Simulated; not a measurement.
H, 1 electrons, occupied as 1s0.75 2p0.25 (fractional occupations, a model configuration).

Calculated with a radial shooting solver on a logarithmic mesh with Libxc functionals: Dirac Kohn-Sham, exchange-only B88, spin-unpolarised, spherical densities, finite nucleus; open shells fill j = l - 1/2 first; Gaussian nuclear charge, rms radius 0.8783 fm.

Energy parts (hartree):
part                energy
total             -0.38530
kinetic            0.38531
electron-nucleus  -0.78181
Hartree            0.19811
exchange          -0.18692

Orbitals (lengths in bohr, moments of r in powers of bohr):
| orbital | occ. | eigenvalue (hartree) | <1/r> | <r^4> | small-component weight |
|---|---|---|---|---|---|
| 1s1/2 | 0.75 | -0.30518 | 1.004 | 27.02 | 1.34e-05 |
| 2p1/2 | 0.25 | -0.01374 | 0.1145 | 48160 | 7.10e-07 |

The highest occupied level is 2p1/2 at -0.374 eV. Summed over all electrons, <r^2> = 41.58 bohr^2, which gives a Langevin (diamagnetic) susceptibility term of -32.9 x 10^-6 cm^3/mol.

Empty levels of this run are not shown, since the potential may be unsettled where no density lies.

Cost: the run behind this took 0.19 s (wall time) on one thread of Arm Neoverse N1. The host was shared, so the time is rough.
